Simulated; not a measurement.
Reactions of FH$_{5}$N$_{3}$Ta (`[NH]=[Ta]([NH2])([NH2])[F]`).

Gas-phase electronic energies from the program, PBE0-D4/def2-TZVP geometries. CCSD(T)/CBS is the MP2 limit (def2-TZVPP, def2-QZVPP) plus CCSD(T) − MP2 in def2-TZVPP, frozen cores. This one scheme is used for every species. DFT in def2-TZVPP. Elements past krypton have def2 core potentials. For Se, Ta outer-core shells are correlated without core-valence functions, which leaves a few kJ/mol of doubt a bond. Scalar relativity is left out up to krypton. Each species was taken in one conformer, which may not be the lowest.

| reaction | HF/CBS(def2) (kJ/mol) | B2PLYP (kJ/mol) | ωB97X-V (kJ/mol) | PBE-D4 (kJ/mol) |
| --- | --- | --- | --- | --- |
| `[NH]=[Ta]([NH2])([NH2])[F]` + H₂O → `[NH]=[Ta]([NH2])([NH2])[OH]` + H–F | 48 | 45 | 47 | 47 |
| `[NH]=[Ta]([NH2])([NH2])[F]` + `B[SiH](O)F` → `[NH]=[Ta]([NH2])([OH])[F]` + `B[SiH](N)F` | -15 | -16 | -20 | -20 |
| `[NH]=[Ta]([NH2])([NH2])[F]` + H₂O → `[NH]=[Ta]([NH2])([OH])[F]` + NH₃ | -60 | -56 | -57 | -53 |
| `[NH]=[Ta]([NH2])([NH2])[F]` + `F[Si]N([SiH3])[SiH3]` → `[NH]=[Ta]([NH2])([F])[F]` + `N[Si]N([SiH3])[SiH3]` | -3 | -6 | -11 | -15 |
| `[NH]=[Ta]([NH2])([NH2])[F]` + NH₃ → `[NH]=[Ta]([NH2])([NH2])[NH2]` + H–F | 115 | 109 | 111 | 107 |
| `[NH]=[Ta]([NH2])([NH2])[F]` + `CO[SiH](N)N` → `[NH]=[Ta]([NH2])([NH2])[NH2]` + `CO[SiH](N)F` | 5 | 12 | 17 | 20 |
| `[NH]=[Ta]([NH2])([NH2])[F]` + H–F → `[NH]=[Ta]([NH2])([F])[F]` + NH₃ | -100 | -93 | -96 | -91 |
| `[NH]=[Ta]([NH2])([NH2])[F]` + `[OH][Al]([F])[SeH]` → `[NH]=[Ta]([NH2])([NH2])[OH]` + `[F][Al]([F])[SeH]` | -5 | -2 | 0 | 1 |
| `[NH]=[Ta]([NH2])([NH2])[F]` + HCl → `[NH]=[Ta]([NH2])([NH2])[Cl]` + H–F | 9 | 5 | 11 | 6 |
| `[NH]=[Ta]([NH2])([NH2])[F]` + `O[SiH2]C[SiH](O)Cl` → `[NH]=[Ta]([NH2])([NH2])[Cl]` + `O[SiH2]C[SiH](O)F` | -53 | -47 | -36 | -32 |

(1) Give the CCSD(T)/CBS values in the same order. (An estimate is asked.)

Largest T1 diagnostic: 0.018, for `[NH]=[Ta]([NH2])([F])[F]`.

Answers

(1) Computed: 39, -14, -49, -2, 96, 6, -80, -8, -4, -47 kJ/mol.

Wall times of runs on species here (2 to 13 atoms): CCSD(T)/def2-QZVPP single point (4 runs), 0.75 to 10 s each on 2 threads; PBE0-D4/def2-TZVPP single point (20 runs), 0.15 to 15 s each on 2 to 4 threads, plus one NVIDIA H100 GPU for 4 of the runs; PBE0-D4/def2-TZVP relaxation (20 runs), 0.65 to 76 s each on 2 to 4 threads, plus one NVIDIA H100 GPU for 4 of the runs; PBE0-D4/def2-TZVP vibrational analysis (17 runs), 0.8 s to 4.7 min each on 2 to 4 threads, plus one NVIDIA H100 GPU for one of the runs. They ran on various AMD EPYC, Arm Neoverse and Intel Xeon processors (where recorded). Some hosts and some GPUs were shared with other jobs. The program was a development build.
